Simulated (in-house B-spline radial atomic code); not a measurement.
The actinium ion Ac⁴⁺: [Ar] (3d3/2)4 (3d5/2)5 4s2 4p6 4d10 4f14 5s2 5p6 5d10 6s2 (6p1/2)1 (6p3/2)4 7s1 (with a hole in an inner shell)

All numbers are computed (Dirac-Kohn-Sham B3LYP, spherical fractional occupations; Fermi nucleus of rms radius 5.66974 fm) with an all-electron radial atomic-structure program (B-spline basis), not measured.

Z_r = [3n² - l(l+1)]/(2<r>); Z_e = n√(-2ε); the last column is Slater's effective charge. Values are occupation-weighted means over j. An effective charge above Z reflects the relativistic contraction of the inner shells.

| shell | electrons | ε (eV) | <r> (bohr) | Z_r | Z_e | Slater |
| --- | --- | --- | --- | --- | --- | --- |
| 1s | 2 | -107060 | 0.01434 | 104.64 | 88.71 | 88.70 |
| 2s | 2 | -19908 | 0.05944 | 100.95 | 76.50 | 84.85 |
| 2p | 6 | -17022 | 0.05486 | 91.15 | 70.74 | 84.85 |
| 3s | 2 | -5059.5 | 0.1541 | 87.58 | 57.85 | 77.75 |
| 3p | 6 | -4233.4 | 0.1567 | 79.78 | 52.92 | 77.75 |
| 3d | 9 | -3373 | 0.1432 | 73.31 | 47.24 | 68.20 |
| 4s | 2 | -1313.1 | 0.3352 | 71.60 | 39.30 | 62.10 |
| 4p | 6 | -1036.1 | 0.3571 | 64.41 | 34.91 | 62.10 |
| 4d | 10 | -711.77 | 0.3724 | 56.40 | 28.93 | 50.85 |
| 4f | 14 | -379.3 | 0.3698 | 48.68 | 21.12 | 39.45 |
| 5s | 2 | -322.71 | 0.7051 | 53.18 | 24.35 | 32.35 |
| 5p | 6 | -235.83 | 0.7859 | 46.44 | 20.82 | 32.35 |
| 5d | 10 | -132 | 0.9287 | 37.15 | 15.57 | 18.85 |
| 6s | 2 | -83.682 | 1.519 | 35.56 | 14.88 | 12.60 |
| 6p | 5 | -58.962 | 1.807 | 29.33 | 12.49 | 12.60 |
| 7s | 1 | -30.961 | 3.14 | 23.41 | 10.56 | 6.05 |

The least bound orbital is 7s1/2 at -30.96 eV, and it is also the most diffuse (<r> = 3.14 bohr). The part-filled 3d shell lies below the filled 6s shell in orbital energy.

For the 1s electron the small component carries 11.8 % of the norm, the zero-frequency Breit interaction raises the level by 455.7 eV, self-energy by 306.6 eV, and vacuum polarisation lowers it by 72.92 eV.

Caution: exact exchange at fractional occupations of open shells leaves self-interaction of up to several eV.

Run time: the run behind this needed 2.4 s (wall time) on one thread (processor not recorded).
